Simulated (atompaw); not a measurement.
PBE PAW (atompaw) dataset for polonium, scalar-relativistic all-electron reference.

polonium, PAW, made with atompaw 4.2.0.5 (PBE, scalar-relativistic). Core [Xe] 4f14, reference 5d10 6s2 6p4. Waves: 6s (bound); 6s channel at 1.85 Ry; 6p (bound); 6p channel at 1.5 Ry; 5d (bound); 5d channel at -2.05 Ry. Local part: bessel scheme, radius 2.00 bohr. Core correction: smooth core density matched at 1.75 bohr. Augmentation charge: gaussian compensation charge, radius 2.25 bohr; PAW radius 2.50 bohr; waves and projectors: bloechl.

Poles of the logarithmic derivatives, all-electron (AE) and pseudo (PS). s: poles at -0.1 (AE) and -0.1 (PS) Ry. p: poles at 1.8 (AE) and 0.6, 1.8 (PS) Ry. d: poles at -2.3, 4.8 (AE) and -2.3 (PS) Ry. Test radius 2.51 bohr.

- Cutoffs needed: 40 Ry and 50 Ry (the cutoffs (Ry, on a coarse ladder) from which the occupation-weighted sum of valence levels, in a spherical-Bessel basis at the reference potential, stays within 10 and 1 mRy of its value at 400 Ry)
- Ghost test: no extra level below or beside the all-electron valence levels (s, p, d, f tested) (spherical-Bessel basis up to 400 Ry, 20 bohr box)
- Lowest eigenvalue of the overlap operator: 0.03 (p channel)
- Overlap eigenvalues printed by atompaw (projector basis): 0.00434, 0.166, 0.244, 0.736, 2.27, 4.58
- Share of each valence orbital outside the PAW sphere: 6s 23 %, 6p 56 %, 5d 1 %

Run time: the atompaw run behind this took 7 s on one thread (processor not recorded).
